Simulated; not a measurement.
# One molecule, several partners

CO₂ beside different partners, each pair relaxed from a docking trial to one local arrangement, named by its closest contact against the van der Waals radii; a more strongly bound one may exist. Pairs that react, share a proton or have a doubtful reference are left out. Counterpoise interaction energies from the frozen fragments; negative means bound. Gas-phase electronic energies, without zero-point energy, by CCSD(T) at an estimated basis limit (MP2 extrapolated from triple and quadruple zeta, plus CCSD(T) − MP2 in triple zeta); the program, def2-TZVPPD and QZVPPD, frozen cores, on PBE0-D4/def2-TZVP structures. Extrapolation: Hartree–Fock as exp(−7.88 √X), correlation as X^−2.97.

| partner | closest contact, atom of CO₂ first (Å) | interaction energy (kcal/mol) |
| --- | --- | --- |
| C₂H₂ (SMILES C#C) | C···C 3.31 | -2.06 |
| GeH₄ | O···Ge 3.62 | -1.03 |
| NH₄⁺ | O···H 1.79 | ? |
| CH₄ | C···C 3.48 | -0.90 |
| C₂H₆Se (SMILES C[Se]C) | C···Se 3.45 | -2.93 |
| HF | O···H 1.93 | -2.95 |

(1) What is the interaction energy with NH₄⁺? (To be estimated.)

The T1 diagnostic stays at or below 0.018. The filled d shells of Ge, Se are correlated in sets not built for that, so values that involve them are less sure.

For scale, one of the runs: CCSD(T)/def2-TZVPPD, 350 basis functions (an equivalent command: `dft run in.yaml --threads 2 --backend cuda`). Hardware: 2 CPU threads and a share of one NVIDIA H100, shared host. Wall time 15 s; peak host memory 0.86 GiB.

Results:

(1) Computed: -9.64 kcal/mol. It counts from the two fragments frozen as in the pair.
